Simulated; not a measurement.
Problem. These are the eigenvalues of the occupied orbitals of an atom or ion with whole-number occupations (hartree). All-electron calculation, scalar-relativistic Kohn-Sham, exchange-only LDA, spin-polarised, spherical densities, point nucleus. Program: a radial shooting solver on a logarithmic mesh with Libxc functionals.

1s up: -5696.706
1s down: -5696.705
2s up: -1137.678
2s down: -1137.639
2p up: -904.0620
2p down: -904.0256
3s up: -318.1664
3s down: -318.1432
3p up: -255.0041
3p down: -254.9799
3d up: -210.3334
3d down: -210.3005
4s up: -106.2470
4s down: -106.2068
4p up: -85.63631
4p down: -85.59597
4d up: -68.56342
4d down: -68.51677
4f up: -51.74800
4f down: -51.70157
5s up: -44.78683
5s down: -44.63105
5p up: -37.61098
5p down: -37.43491
5d up: -31.06379
5d down: -30.88271

Which element is it, and in what charge state? The configuration may be excited. Open shells, if any, are filled with parallel spins first.

Solution. Z = 103, lawrencium, charge +28: Lr28+ in [Xe] 4f14 5d7. The list shows which subshells hold electrons but not how many an open one holds; the 1s level, -5696.7 hartree, gives Z - s = 106.7 by -(Z - s)^2/2, which with screening and relativity narrows Z to a few neighbours, and the depths of the outer levels then fix element, charge and occupations together.

The calculation behind this needed 0.32 s of wall time on one thread (processor not recorded).
